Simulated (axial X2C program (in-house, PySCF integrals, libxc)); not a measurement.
Spin–orbit effects down a group: molecules with H, PBE0

All values come from calculations with an in-house relativistic program for diatomic molecules, spin-free (one-electron X2C) or two-component (2c: spin–orbit coupling with atomic mean-field Coulomb and Gaunt terms, which also bring small scalar terms), in Dyall basis sets with cores contracted in-house; open shells are unrestricted.

Basis sets: H dyall-v3z, Lv dyall-cv3z, O dyall-av3z, Se dyall-cv3z, Te dyall-cv3z.

```csv
molecule,spin-free state,Re (Å),ωe (cm⁻¹),De (eV),2c state,Re 2c (Å),ωe 2c (cm⁻¹),De 2c (eV)
OH,"M_S = 1/2, Λ = 1",0.971,3761.9,4.40,Ω = 3/2,0.971,3761.8,4.41
SeH,"M_S = 1/2, Λ = 1",1.468,2427.0,3.27,Ω = 3/2,1.469,2421.4,3.32
TeH,"M_S = 1/2, Λ = 1",1.659,2150.6,2.88,Ω = 3/2,1.663,2129.6,2.86
LvH,"M_S = 1/2, Λ = 1",1.849,1861.4,2.42,Ω = 3/2,2.015,1386.8,1.80
```

Each entry is the lowest single determinant of a limited PBE0 search at one distance. De goes to single-determinant-based atoms at the same level (for ions the charge split of lowest energy) and is withheld (n/a) where an atom does not fit its ground term or J level. Main or longest-lived isotopes. Some light 2c atoms are not at their ground J level, so De misses part of their lowering (0.04 eV or less). The functionals have no current term, which raises determinants with orbital currents.

Timing: 8 timed runs behind this (inputs of 2 atoms) needed 1.8 to 11 s of wall time each (median 2.6 s), on one thread of various Arm Neoverse and Intel Xeon processors. The hosts were shared with other jobs, which can slow a run.
